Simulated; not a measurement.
Reactions of C₂H₅BF₂O, SMILES `BCOC(F)F`.

Program: an electronic-structure code. Geometries: PBE0-D4/def2-TZVP. ΔE: electronic, gas phase. CBS: MP2 limit from def2 TZ/QZ plus the TZ coupled-cluster correction, frozen cores. This one scheme is used for every species, atoms too. No spin–orbit coupling; open shells (•) take unrestricted orbitals. Spin–orbit coupling would lower the free atoms: a little for B, C, F, O. One conformer a species, not always the lowest.

Question: Order these by ΔE at CCSD(T)/CBS, lowest first. (Best estimate.)
A. `BCOC(F)F` + CH₄ → `CCOC(F)F` + BH₃
B. `BCOC(F)F` → B• + 2 C• + 2 F• + 5 H• + O•
C. `BCOC(F)F` + `[NH2][AlH][OH]` → `B[O][AlH][NH2]` + `COC(F)F`
D. `BCOC(F)F` → `CBC(O)(F)F`
E. `BCOC(F)F` + H₂ → `COC(F)F` + BH₃
F. `BCOC(F)F` → `B[C@@H](F)[C@H](O)F`

Answer: C (-145.0 kJ/mol), D (-87.2 kJ/mol), E (-16.4 kJ/mol), F (-2.2 kJ/mol), A (+37.8 kJ/mol), B (+4188.0 kJ/mol).

Largest T1 diagnostic: 0.014, for B•.

Wall-clock times of runs on species here: PBE0-D4/def2-TZVP vibrational analysis (8 runs), 0.15 s to 3.2 min each. They ran on 2 to 4 threads of various AMD EPYC and Arm Neoverse processors (where recorded), plus one NVIDIA H100 GPU for one of the runs. Some shared hosts and GPUs; development build.
